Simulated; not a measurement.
The numbers below are computed, except where a source is named.
Problem. Ionisation ladder of nobelium, from No22+ to No24+. Each ion is in the ground configuration listed by NIST, and IE = E(next ion) - E(this ion). Level of theory: scalar-relativistic Kohn-Sham, PBE, spin-polarised, spherical densities, finite nucleus; open shells are filled with parallel spins first (spin-orbit coupling, left out, can overturn this in heavy ions); Fermi nuclear charge, rms radius 5.9 fm (estimated from 0.836 A^(1/3) + 0.57 fm) (a radial shooting solver on a logarithmic mesh with Libxc functionals).

| species | configuration | IE, Delta-SCF (eV) | -e(HOMO) (eV) | HOMO |
|---|---|---|---|---|
| No22+ | [Hg] | 502.36 | 491.44 | 6s |
| No23+ | [Xe] 4f14 5d10 6s1 | ? | 515.87 | 6s up |
| No24+ | [Xe] 4f14 5d10 | 710.50 | 694.28 | 5d |

Estimate the withheld Delta-SCF values.

Solution. No23+: 526.90 eV (NIST 520).

Run times: 4 timed runs behind this took 0.26 to 3.6 s of wall time each, on one thread (processor not recorded).
